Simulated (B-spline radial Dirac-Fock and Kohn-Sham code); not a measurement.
# Electron momentum distribution of Db: Compton profiles

System: atomic dubnium, [Rn] 5f14 6d4 7s1 (not the ground configuration).

Level of theory: the impulse approximation on Dirac-Fock orbitals of the configuration average with a finite nucleus; a radial finite-basis atomic code. pz is in atomic units of momentum; subshell profiles are per electron, for a selection of subshells; open shells are spread over both j values by their weights.

```csv
pz,J total,J 3p1/2,J 4d3/2,J 5f5/2,J 7s1/2
0,12.27,0.0275,0.0477,0.117,1.46
0.1,12.14,0.0275,0.0477,0.117,1.33
0.14,12.02,0.0275,0.0477,0.117,1.22
0.2,11.79,0.0275,0.0477,0.117,1.02
0.28,11.45,0.0275,0.0477,0.117,0.731
0.39,10.98,0.0275,0.0477,0.117,0.398
0.55,10.36,0.0275,0.0477,0.117,0.138
0.78,9.499,0.0275,0.0477,0.117,0.0548
1.1,8.287,0.0275,0.0477,0.116,0.0498
1.5,7.029,0.0275,0.0477,0.115,0.0265
2.2,5.750,0.0275,0.0476,0.105,0.00484
3.1,4.705,0.0274,0.0474,0.0814,0.00344
4.3,3.388,0.0272,0.0462,0.0462,0.00150
6.1,2.192,0.0266,0.0411,0.0141,0.000420
8.6,1.526,0.0247,0.0276,0.00268,0.000274
12,0.9725,0.0200,0.0107,0.00190,5.95e-05
17,0.5295,0.0117,0.00251,0.00115,4.19e-05
24,0.2647,0.00382,0.00203,0.000297,7.24e-06
34,0.1190,0.00105,0.00106,3.76e-05,4.84e-06
48,0.04924,0.000922,0.000244,2.79e-06,1.41e-06
67,0.01991,0.000559,3.45e-05,< 1e-6,< 1e-6
```

J(0) = 12.27. The 7s1/2 subshell gives the largest part, 12 %.

Mean momentum ⟨p⟩ by subshell (a.u.): 1s1/2 148, 2s1/2 52.3, 2p1/2 67.0, 2p3/2 48.4, 3s1/2 25.1, 3p1/2 29.8, 3p3/2 24.2, 3d3/2 29.1, 3d5/2 27.6, 4s1/2 13.5, 4p1/2 15.2, 4p3/2 13.0, 4d3/2 14.7, 4d5/2 14.1, 4f5/2 15.7, 4f7/2 15.5, 5s1/2 7.10, 5p1/2 7.69, 5p3/2 6.60, 5d3/2 6.86, 5d5/2 6.56, 5f5/2 5.82, 5f7/2 5.65, 6s1/2 3.06, 6p1/2 3.13, 6p3/2 2.44, 6d3/2 1.65, 6d5/2 1.49, 7s1/2 0.770.

Values without a named source are computed, but for edge energies of neutral atoms, which are taken from tables.
